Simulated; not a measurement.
A set of 12 reactions (bond dissociation), with CCSD(T)/CBS values in kJ/mol:

```
                                                  reaction     ΔE
    `[SiH3][O][AlH][SiH3]` → `[AlH][O][SiH3]`• + `[SiH3]`•  306.5
     `C[SiH](Cl)N[SiH2]Cl` → `[NH][SiH2]Cl`• + `C[SiH]Cl`•  515.3
           `N[SiH2]N[SiH2]O` → `[NH][SiH2]O`• + `N[SiH2]`•  503.1
            `CO[SiH2]S[SiH3]` → `[SiH3][S]`• + `CO[SiH2]`•  408.1
                `[OH][GeH2][SH]` → `[SH][GeH2]`• + `[OH]`•  452.1
            `[CH3][GeH2][SeH]` → `[CH3][GeH2]`• + `[SeH]`•  331.5
    `N[SiH2][Al]([NH2])[F]` → `[NH2][Al][F]`• + `N[SiH2]`•  302.9
                        `BC(=O)OC` → `[BH2]`• + `CO[C]=O`•  441.0
                  `BN(C)[SiH3]` → `[CH3]`• + `B[N][SiH3]`•  384.7
`O[SiH](O)C[SiH](Cl)Cl` → `[CH2][SiH](Cl)Cl`• + `O[SiH]O`•  427.0
                    `CC(F)(F)CF` → `C[C](F)F`• + `[CH2]F`•  415.9
                            `S[SiH2]Cl` → Cl• + `[SiH2]S`•  469.5
```

Isolated molecules relaxed with PBE0-D4/def2-TZVP; ΔE leaves out vibrations. CBS: MP2 limit from def2 TZ/QZ plus the TZ coupled-cluster correction, frozen cores. This one scheme is used for every species, atoms too. Functionals use def2-TZVPP. No spin–orbit coupling; open shells (•) take unrestricted orbitals. Spin–orbit coupling would lower the free atoms: a little for Cl. Bonds to Ge, Se are less sure, by a few kJ/mol each and by 10 to 20 or more in all where they break to atoms, as the def2 sets lack core-valence functions. Scalar relativity is left out up to krypton. One conformer a species, not always the lowest.

(1) Give the mean, mean absolute and largest difference (level minus CCSD(T)/CBS, kJ/mol) for: PBE0-D4, ωB97M-V, B2PLYP, PBE, r2SCAN, PBE0, HF/def2-TZVPP, SCS-MP2/def2-TZVPP, CCSD/def2-TZVPP, CCSD(T)/def2-TZVPP, HF/def2-QZVPP, MP2/def2-QZVPP, MP2/CBS(def2), CCSD/CBS(def2). (Best estimate.)

The largest T1 diagnostic in the set is 0.026, for `B[N][SiH3]`• (customary mark 0.045).

CCSD(T)/CBS is a level of theory with its own doubt, and the functionals carry their triple-zeta basis error, so these figures describe this set and don't rank the functionals.

Results:

(1) Computed: 
| level | mean | mean absolute | largest |
| --- | --- | --- | --- |
| PBE0-D4 | -19.2 | 19.2 | -28.6 |
| ωB97M-V | -3.0 | 5.6 | -18.4 |
| B2PLYP | -23.6 | 23.6 | -28.8 |
| PBE | -30.7 | 30.7 | -50.0 |
| r2SCAN | -34.4 | 34.4 | -55.4 |
| PBE0 | -27.1 | 27.1 | -40.7 |
| HF/def2-TZVPP | -121.7 | 121.7 | -147.6 |
| SCS-MP2/def2-TZVPP | -0.3 | 6.9 | 18.7 |
| CCSD/def2-TZVPP | -20.8 | 20.8 | -28.6 |
| CCSD(T)/def2-TZVPP | -11.9 | 11.9 | -19.4 |
| HF/def2-QZVPP | -122.6 | 122.6 | -147.3 |
| MP2/def2-QZVPP | 13.2 | 16.6 | 34.8 |
| MP2/CBS(def2) | 18.6 | 20.5 | 38.6 |
| CCSD/CBS(def2) | -8.9 | 8.9 | -11.3 |

Wall-clock times of runs on species here (2 to 13 atoms): PBE0-D4/def2-TZVPP single point (34 runs), 0.35 to 13 s each on 2 to 4 threads, plus one NVIDIA H100 GPU for 2 of the runs; B97M-V/def2-TZVPP single point (29 runs), 0.96 to 28 s each on 2 to 4 threads; CCSD(T)/def2-QZVPP single point (8 runs), 2.7 to 32 s each on 2 threads, plus one NVIDIA H100 GPU for 2 of the runs; MP2/def2-QZVPP single point (26 runs), 3.4 to 41 s each on 2 to 4 threads, plus one NVIDIA H100 GPU for 2 of the runs; CCSD(T)/def2-TZVPP single point (34 runs), 1.1 s to 11 min each on 2 to 4 threads, plus one NVIDIA H100 GPU for 5 of the runs; PBE0-D4/def2-TZVP vibrational analysis (29 runs), 1.7 s to 3.8 min each on 2 to 4 threads. They ran on various AMD EPYC, Arm Neoverse and Intel Xeon processors (where recorded). Some hosts and some GPUs were shared, so the times are rough. The program was a development build.
